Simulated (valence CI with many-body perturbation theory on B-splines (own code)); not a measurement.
# Fm⁸⁶⁺: calculated level list

Method: configuration interaction combined with many-body perturbation theory (CI+MBPT): four valence electrons over a frozen Dirac-Fock core [Ne], a basis of 9 s, 9 p, 8 d, 6 f, 3 g, 1 h functions for each j, with the one-electron correlation potential Σ1 (screened to all orders), the two-electron term Σ2, the three-electron term Σ3, Breit, model QED; selected single and double excitations, second order for the rest, scaled by the run's own slope (own B-spline code, finite nucleus).

The last digits are not significant, and no measured levels were compared; by estimate large intervals hold to a few tenths of a per cent, small ones and those within an open d or f shell to about a per cent.

Levels 1 to 45 of 46, with energies above the lowest level, (3s^2 3p1/2^2) J=0. "Leading %" is the weight of the configuration and term that name the level; weights of strongly mixed levels are sums over their largest components and can fall short, so below about 35 % the name and the second component can differ from the true leading terms, or belong to a minority configuration. In the jj column 3d3/2^4 stands for four electrons in 3d with j = 3/2. Lifetimes count E1, E2, E3, M1 and M2 decay at the calculated energies, and are blank where another channel may lead or the interval is too uncertain; long ones can be off by a factor of two.

```tsv
No.	Configuration	Term	J	E (× 10³ cm⁻¹)	Leading %	Lifetime	Leading jj	g
1	3s2 3p2	3P	0	0.00	67		3s^2 3p1/2^2 (100 %)	
2	3s2 3p2	3P	1	12838	100	43.5 ps	3s^2 3p1/2 3p3/2 (100 %)	1.477
3	3s2 3p2	1D	2	12937	66	580 ps	3s^2 3p1/2 3p3/2 (100 %)	1.140
4	3s 3p3	3P°	2	15124	48	14.5 ps	3s 3p1/2^2 3p3/2 (97 %)	1.468
5	3s 3p3	1P°	1	15381	22	149 fs	3s 3p1/2^2 3p3/2 (70 %)	1.026
6	3s2 3p 3d	3F°	2	15441	73	38.4 ps	3s^2 3p1/2 3d3/2 (98 %)	0.751
7	3s2 3p 3d	3D°	1	16070	36	11.4 fs	3s^2 3p1/2 3d3/2 (70 %)	0.909
8	3s 3p2 3d	3D	1	17787	48	7.76 ps	3s 3p1/2^2 3d3/2 (100 %)	0.460
9	3s 3p2 3d	3D	2	17881	30	7.68 ps	3s 3p1/2^2 3d3/2 (100 %)	1.086
10	3s2 3p 3d	3P°	2	18305	47	596 fs	3s^2 3p1/2 3d5/2 (99 %)	1.267
11	3s2 3p 3d	3F°	3	18336	47	743 fs	3s^2 3p1/2 3d5/2 (100 %)	1.086
12	3s 3p2 3d	3D	3	20598	39	717 fs	3s 3p1/2^2 3d5/2 (100 %)	1.315
13	3s 3p2 3d	3D	2	20773	26	676 fs	3s 3p1/2^2 3d5/2 (100 %)	1.032
14	3s2 3p2	3P	2	25878	65	10.2 ps	3s^2 3p3/2^2 (99 %)	1.304
15	3s2 3p2	1S	0	26118	66	13.0 ps	3s^2 3p3/2^2 (99 %)	
16	3s 3p3	3D°	2	27815	50	122 fs	3s 3p1/2 3p3/2^2 (94 %)	1.501
17	3s 3p3	3D°	3	28053	95	176 fs	3s 3p1/2 3p3/2^2 (95 %)	1.294
18	3s 3p3	3P°	0	28140	77	123 fs	3s 3p1/2 3p3/2^2 (77 %)	
19	3s 3p3	1D°	2	28285	45	58.9 fs	3s 3p1/2 3p3/2^2 (59 %)	1.101
20	3s 3p3	3P°	1	28325	23	84.3 fs	3s 3p1/2 3p3/2^2 (68 %)	1.226
21	3s 3p3	3P°	1	28509	35	17.6 fs	3s 3p1/2 3p3/2^2 (99 %)	1.309
22	3s2 3p 3d	3F°	3	28737	49	26.9 fs	3s^2 3p3/2 3d3/2 (95 %)	1.057
23	3s2 3p 3d	3P°	0	28878	77	16.3 fs	3s^2 3p3/2 3d3/2 (77 %)	
24	3s2 3p 3d	3P°	1	28879	36	12.5 fs	3s^2 3p3/2 3d3/2 (68 %)	1.128
25	3s 3p3	1D°	2	28903	32	10.3 fs	3s^2 3p3/2 3d3/2 (53 %)	1.043
26	3s 3p2 3d	5F	2	30290	36	628 fs	3s 3p1/2 3p3/2 3d3/2 (88 %)	1.080
27	3s 3p2 3d	5D	0	30346	77	2.90 ps	3s 3p1/2 3p3/2 3d3/2 (97 %)	
28	3s 3p2 3d	5D	1	30370	48	891 fs	3s 3p1/2 3p3/2 3d3/2 (100 %)	1.083
29	3s 3p2 3d	5F	3	30440	40	780 fs	3s 3p1/2 3p3/2 3d3/2 (99 %)	1.098
30	3s 3p2 3d	3G	4	30649	33	6.58 ps	3s 3p1/2 3p3/2 3d3/2 (99 %)	1.118
31	3p4	3P	2	30651	33	77.5 fs	3p1/2^2 3p3/2^2 (50 %)	1.246
32	3s 3p2 3d	3F	2	30791	49	55.2 fs	3s 3p1/2 3p3/2 3d3/2 (83 %)	0.900
33	3p4	1S	0	30842	37	67.1 fs	3p1/2^2 3p3/2^2 (56 %)	
34	3s 3p2 3d	3D	3	30913	28	23.9 fs	3s 3p1/2 3p3/2 3d3/2 (99 %)	1.129
35	3s 3p2 3d	3P	1	30975	25	22.6 fs	3s 3p1/2 3p3/2 3d3/2 (99 %)	1.421
36	3s 3p2 3d	3G	3	31002	32	22.0 fs	3s 3p1/2 3p3/2 3d3/2 (99 %)	1.023
37	3s 3p2 3d	3D	1	31017	45	20.2 fs	3s 3p1/2 3p3/2 3d3/2 (100 %)	0.962
38	3s 3p2 3d	3D	2	31065	18	14.8 fs	3s 3p1/2 3p3/2 3d3/2 (80 %)	1.246
39	3s2 3p 3d	3F°	4	31075	99	26.2 ps	3s^2 3p3/2 3d5/2 (99 %)	1.225
40	3s2 3p 3d	1D°	2	31204	44	832 fs	3s^2 3p3/2 3d5/2 (99 %)	1.197
41	3s2 3d2	3F	2	31316	21	11.5 fs	3s 3p1/2 3p3/2 3d3/2 (52 %)	0.974
42	3s 3p2 3d	3D	1	31370	36	10.9 fs	3s 3p1/2 3p3/2 3d3/2 (99 %)	0.991
43	3s2 3d2	3P	0	31411	24	13.9 fs	3s^2 3d3/2^2 (37 %)	
44	3s2 3p 3d	3D°	3	31426	67	357 fs	3s^2 3p3/2 3d5/2 (98 %)	1.204
45	3s2 3p 3d	1P°	1	31564	61	479 fs	3s^2 3p3/2 3d5/2 (98 %)	1.066
```

The ionisation energy to 3s2 3p 2P°_1/2 of the next ion comes out as 14186 eV (NIST: 14180 ± 240 eV (theoretical)). All 46 levels together are meant to be complete up to 31877 × 10³ cm⁻¹.

The calculation behind this needed 30 s of wall time on one thread of Arm Neoverse V1. The host was shared with other jobs.
